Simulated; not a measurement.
Q: Ac15+, configuration [Xe] 4f14 5d6. Method: scalar-relativistic Kohn-Sham, PBE, spin-polarised, spherical densities, finite nucleus; open shells are filled with parallel spins first (spin-orbit coupling, left out, can overturn this in heavy ions); Fermi nuclear charge, rms radius 5.6697 fm; computed with a radial shooting solver on a logarithmic mesh with Libxc functionals. Some entries of the table are withheld. Estimate them.

| orbital | occ. | eigenvalue (eV) | <1/r> (bohr^-1) |
|---|---|---|---|
| 1s up | 1 | -107264.5 | 115.7 |
| 1s down | 1 | -107264.5 | 115.7 |
| 2s up | 1 | -20027.40 | 27.25 |
| 2s down | 1 | -20026.54 | 27.25 |
| 2p up | 3 | -16872.56 | 23.16 |
| 2p down | 3 | -16871.84 | 23.16 |
| 3s up | 1 | -5196.059 | 10.07 |
| 3s down | 1 | -5195.697 | 10.07 |
| 3p up | 3 | -4311.901 | 8.911 |
| 3p down | 3 | -4311.502 | 8.912 |
| 3d up | 5 | -3503.521 | 8.300 |
| 3d down | 5 | -3502.873 | 8.300 |
| 4s up | 1 | -1490.037 | 4.387 |
| 4s down | 1 | -1489.250 | 4.386 |
| 4p up | 3 | -1200.146 | 3.893 |
| 4p down | 3 | -1199.412 | 3.892 |
| 4d up | 5 | -894.4994 | 3.518 |
| 4d down | 5 | -893.6275 | 3.518 |
| 4f up | 7 | -565.7677 | (1) |
| 4f down | 7 | -564.7803 | (2) |
| 5s up | 1 | -518.0738 | 1.987 |
| 5s down | 1 | -513.8219 | 1.997 |
| 5p up | 3 | -426.7921 | 1.748 |
| 5p down | 3 | -421.9117 | 1.755 |
| 5d up | 5 | -324.4288 | 1.504 |
| 5d down | 1 | -319.3194 | 1.505 |

A: 
(1) 4f up <1/r> (bohr^-1): 3.171
(2) 4f down <1/r> (bohr^-1): 3.175

The run behind this took 0.25 s of wall time on one thread (processor not recorded).
